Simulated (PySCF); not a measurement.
# 15N chemical shifts

Fast rotation and ring inversion assumed for equivalent nuclei, non-relativistic Hamiltonian, a single conformation, in vacuum. Geometry: GFN2-xTB; σ from GIAO-PBE0/pcSseg-1; PySCF.

Shieldings were converted by a linear fit to measured shifts: 15N (scatter 6.3 ppm rms vs CH3NO2, solution or neat liquid). Occasional misses reach two or three times the rms, and more in compound classes unlike the fitted ones.

Question: Give the 15N shifts of `C=CO[SiH2]/C=C/C#N`, `NC/C=C/C(F)F`, `N#CC1=CC(CCl)=C(F)CC=C1`.

Answer: 
```
               compound       environment  δ (ppm)
     C=CO[SiH2]/C=C/C#N  nitrile nitrogen    -96.1
           NC/C=C/C(F)F    amine nitrogen   -355.9
N#CC1=CC(CCl)=C(F)CC=C1  nitrile nitrogen   -101.8
```

Question: Order these by 15N shift, lowest first.
A. N#CC1=CC[SiH2]OC1
B. O=C=N[SiH]1CC=CC1
C. C=NC[SiH2][Si@@H](O)C=O

Answer: B (-353.1 ppm, heterocumulene nitrogen), A (-102.9 ppm, nitrile nitrogen), C (-24.5 ppm, imine nitrogen).

Run times: 6 timed runs behind this (PBE0/pcSseg-1 NMR shielding; inputs of 14 to 19 atoms) took 23 to 95 s of wall time each (median 50 s), on one thread of Arm Neoverse V1 or Intel Xeon at 2.5 GHz (where recorded). Some hosts were shared with other jobs, which can slow a run.
